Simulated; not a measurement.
Program: an electronic-structure code.

input.yaml

```yaml
crystal:
  periodic: [false, false, false]
  atoms:
    - { symbol: Al, position_ang: [-1.0042, -0.4965, -0.8925] }
    - { symbol: Si, position_ang: [0.9579, -0.9035, 0.9336] }
    - { symbol: Cl, position_ang: [-0.3749, -1.0234, -2.7479] }
    - { symbol: Cl, position_ang: [-2.8336, -0.8664, -0.0917] }
    - { symbol: H, position_ang: [0.1744, 0.6168, 0.1603] }
    - { symbol: "N", position_ang: [-0.4299, 1.6282, -0.4841] }
    - { symbol: H, position_ang: [2.3515, -0.717, 0.4919] }
    - { symbol: H, position_ang: [0.9357, -0.3054, 2.2813] }
    - { symbol: H, position_ang: [0.8795, -2.3442, 1.2212] }
    - { symbol: H, position_ang: [0.2389, 2.155, -1.0315] }
    - { symbol: H, position_ang: [-0.8954, 2.2565, 0.1594] }
magnetization:
  spin_polarized: true
basis:
  gaussian: { orbitals: STO-3G }
hamiltonian:
  xc: revpbe
  dispersion: d4
md:
  timestep: 0.5
  n_steps: 25
  ensemble: nve
  temperature: 300.0
  initial_velocities: maxwell_boltzmann
  seed: 392932
  temperature_schedule: [{ n_steps: 10, end_temperature: 100.0 }]
```

Launched with:

```bash
$ dft run input.yaml --threads 1 --pin off --max-ram 2048MiB --backend cpu --events-out ev --progress --plain --runs-dir out
```

Q: What happens when this is run?

A: The program refused the input.

```
Error: invalid value for `md.temperature_schedule`: only applies to ensemble: nvt_langevin, nvt_nose_hoover or npt_langevin, whose set-point it moves — drop it or switch ensemble
```

Time and hardware: the revPBE-D4/STO-3G dynamics run behind this (11 atoms in its input) lasted 0.01 s of wall time on one thread of Arm Neoverse V2. The host was shared with other jobs. The program was a development build.
